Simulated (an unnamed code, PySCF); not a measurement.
silylmethoxysilane (CH8OSi2), SMILES [SiH3]CO[SiH3].

Geometry optimised at B3LYP-D3(BJ)/def2-SVP. Other conformers were not sampled.

Vertical ionisation energy (IE) and electron affinity (EA) in eV. Rows of orbital energies are one-electron estimates. Where ΔSCF, EOM or ADC give a negative EA the extra electron is unbound and the value depends on the basis.

```json
[
 {"level": "−ε(HOMO), −ε(LUMO), M06-2X/def2-TZVP (PySCF)", "IE": "8.98", "EA": "-0.79"},
 {"level": "−ε(HOMO), −ε(LUMO), PBE/def2-TZVP (PySCF)", "IE": "6.28", "EA": "0.85"},
 {"level": "ΔSCF, CAM-B3LYP/def2-TZVPD (unnamed code), final states of multiplicity 2 and 2", "IE": "9.83", "EA": "-1.17"},
 {"level": "ΔSCF, PBE/def2-TZVPD (unnamed code), final states of multiplicity 2 and 2", "IE": "9.33", "EA": "-0.84"}
]
```

### Question
What vertical singlet–triplet gap does ΔSCF give with CAM-B3LYP/def2-TZVPD (unnamed code) and with PBE/def2-TZVPD (unnamed code)? (The exact figures need the calculation; the answer reports its results.)

### Answer
6.26 and 5.39 eV (triplet above singlet where positive).
